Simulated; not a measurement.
Species: Ta+. Configuration: [Xe] 4f14 5d3 6s1. Method: Dirac Kohn-Sham, PBE, spin-unpolarised, spherical densities, point nucleus; open shells are shared between the two j in proportion to 2j + 1; speed of light set to 274.072 atomic units (2 times the physical value, a model run); computed with a radial shooting solver on a logarithmic mesh with Libxc functionals.

Normalised radial functions P(r) = r R(r) (large component), r in bohr:

r	4f5/2	5d3/2	6s1/2
0.000686	0.0000	0.0000	0.0095
0.0007987	0.0000	0.0000	0.0109
0.0009298	0.0000	0.0000	0.0125
0.001082	0.0000	0.0000	0.0143
0.00127	0.0000	0.0000	0.0165
0.001479	0.0000	0.0000	0.0188
0.001721	0.0000	0.0000	0.0213
0.002004	0.0000	0.0000	0.0241
0.002333	0.0000	0.0000	0.0272
0.002716	0.0000	0.0001	0.0306
0.003162	0.0000	0.0001	0.0342
0.003681	0.0000	0.0001	0.0379
0.00432	0.0000	0.0002	0.0420
0.005029	0.0000	0.0003	0.0458
0.005854	0.0000	0.0004	0.0494
0.006815	0.0000	0.0007	0.0525
0.007934	0.0000	0.0010	0.0549
0.009237	0.0001	0.0015	0.0561
0.01075	0.0001	0.0023	0.0557
0.01252	0.0002	0.0034	0.0532
0.01469	0.0003	0.0052	0.0476
0.0171	0.0005	0.0077	0.0391
0.01991	0.0009	0.0113	0.0270
0.02318	0.0016	0.0164	0.0112
0.02698	0.0027	0.0234	-0.0079
0.03141	0.0046	0.0331	-0.0294
0.03657	0.0077	0.0461	-0.0514
0.04257	0.0128	0.0629	-0.0714
0.04996	0.0216	0.0851	-0.0864
0.05816	0.0347	0.1104	-0.0906
0.06771	0.0549	0.1388	-0.0813
0.07882	0.0850	0.1678	-0.0564
0.09176	0.1288	0.1937	-0.0167
0.1068	0.1903	0.2109	0.0329
0.1244	0.2735	0.2123	0.0828
0.1448	0.3811	0.1910	0.1197
0.1699	0.5212	0.1382	0.1292
0.1978	0.6756	0.0583	0.1007
0.2303	0.8414	-0.0443	0.0361
0.2681	1.0038	-0.1552	-0.0507
0.3121	1.1447	-0.2534	-0.1343
0.3633	1.2450	-0.3152	-0.1846
0.4229	1.2888	-0.3204	-0.1776
0.4923	1.2691	-0.2593	-0.1067
0.5778	1.1844	-0.1274	0.0200
0.6726	1.0561	0.0449	0.1549
0.783	0.8987	0.2380	0.2626
0.9116	0.7302	0.4252	0.3079
1.061	0.5658	0.5824	0.2715
1.235	0.4170	0.6919	0.1547
1.438	0.2910	0.7448	-0.0213
1.674	0.1915	0.7420	-0.2219
1.965	0.1149	0.6888	-0.4179
2.287	0.0658	0.6044	-0.5566
2.663	0.0347	0.5013	-0.6284
3.1	0.0167	0.3917	-0.6272
3.609	0.0072	0.2860	-0.5605
4.201	0.0027	0.1932	-0.4495
4.891	0.0009	0.1195	-0.3229
5.694	0.0002	0.0668	-0.2061
6.682	0.0000	0.0317	-0.1109
7.779	0.0000	0.0134	-0.0524
9.056	0.0000	0.0048	-0.0207
10.54	0.0000	0.0014	-0.0067

4f5/2: eigenvalue -37.665 eV, 0 radial nodes, <r> = 0.621 bohr, 90 % of the charge inside 1.03 bohr. 5d3/2: eigenvalue -11.268 eV, 2 radial nodes at r = 0.216, 0.648 bohr, <r> = 2.04 bohr, 90 % of the charge inside 3.23 bohr. 6s1/2: eigenvalue -10.571 eV, 5 radial nodes at r = 0.0254, 0.0968, 0.246, 0.565, 1.41 bohr, <r> = 3.29 bohr, 90 % of the charge inside 4.79 bohr.

Cost: the calculation behind this took 0.26 s of wall time on one thread (processor not recorded).
